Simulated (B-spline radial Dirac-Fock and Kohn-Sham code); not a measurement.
Method: Dirac-Fock (average of configuration) total-energy differences with a finite nucleus, the Breit interaction including its frequency dependence, and self-energy and vacuum-polarisation corrections. Computed with a radial B-spline solver. Correlation energy is missing from these numbers.

Q: An atom or ion in its tabulated ground configuration has these computed binding energies (the last is its least bound level). Which is it?

| level | binding energy (eV) |
| --- | --- |
| L2 | 8877.7 |
| L3 | 8189.3 |
| M1 | 2797.3 |
| M3 | 2458.1 |
| N1 | 1184.6 |
| N2 | 1099.3 |
| N4,5 | 931.6 |

A: Gd²⁷⁺: Z = 64 with 37 electrons, [Kr] 4d1.

Q: An atom or ion in its tabulated ground configuration has these computed binding energies (the last is its least bound level). Which is it?

```
level  binding energy (eV)
    K              61810.5
   L1              12478.9
   L3              11012.0
   M1               4451.7
   M2               4243.9
   M3               4016.4
 M4,5               3673.1
```

A: Tm⁴⁴⁺: Z = 69 with 25 electrons, [Ar] 3d7. The hydrogen-like estimate √(E/Ry) = 67.4 for the K level lies 1.6 below Z (screening lowers it, relativity raises it); the outermost level, at 3673.1 eV, fixes the charge.

Q: An atom or ion in its tabulated ground configuration has these computed binding energies (the last is its least bound level). Which is it?

```tsv
level	binding energy (eV)
K	170041.5
L1	34983.1
M1	10197.3
M5	6624.5
N1	3685.2
N5	2429.3
O4,5	1219.6
```

A: Bh³⁶⁺: Z = 107 with 71 electrons, [Xe] 4f14 5d3. The hydrogen-like estimate √(E/Ry) = 111.8 for the K level lies 4.8 above Z (screening lowers it, relativity raises it); the outermost level, at 1219.6 eV, fixes the charge.
